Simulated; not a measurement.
Problem. These are the eigenvalues of the occupied orbitals of an atom or ion with whole-number occupations (hartree). All-electron calculation, Dirac Kohn-Sham, BLYP, spin-unpolarised, spherical densities, finite nucleus; Fermi nuclear charge, rms radius of each element as measured or else 0.836 A^(1/3) + 0.57 fm. Program: a radial shooting solver on a logarithmic mesh with Libxc functionals.

| orbital | eigenvalue |
|---|---|
| 1s1/2 | -7392.497 |
| 2s1/2 | -1521.966 |
| 2p1/2 | -1487.068 |
| 2p3/2 | -1045.503 |
| 3s1/2 | -415.5411 |
| 3p1/2 | -397.6228 |
| 3p3/2 | -290.5332 |
| 3d3/2 | -261.6412 |
| 3d5/2 | -243.7792 |
| 4s1/2 | -125.5899 |
| 4p1/2 | -116.6262 |
| 4p3/2 | -85.92359 |
| 4d3/2 | -71.81582 |
| 4d5/2 | -66.95683 |
| 4f5/2 | -48.47060 |
| 4f7/2 | -47.03154 |
| 5s1/2 | -39.11631 |
| 5p1/2 | -35.03639 |
| 5p3/2 | -26.07354 |
| 5d3/2 | -20.07207 |
| 5d5/2 | -18.80738 |
| 6s1/2 | -13.59617 |
| 6p1/2 | -12.01637 |
| 5f5/2 | -11.63961 |
| 5f7/2 | -11.35342 |
| 6p3/2 | -9.77190 |
| 6d3/2 | -7.67511 |

Which element is it, and in what charge state? The configuration may be excited.

Solution. Z = 114, flerovium, charge +13: Fl13+ in [Rn] 5f(5/2: 5, 7/2: 8) 6d(3/2: 2, 5/2: 0). The list shows which subshells hold electrons but not how many an open one holds; the 1s level, -7392.5 hartree, gives Z - s = 121.6 by -(Z - s)^2/2, which with screening and relativity narrows Z to a few neighbours, and the depths of the outer levels then fix element, charge and occupations together.

Time and hardware: the run behind this took 0.25 s of wall time on one thread (processor not recorded).
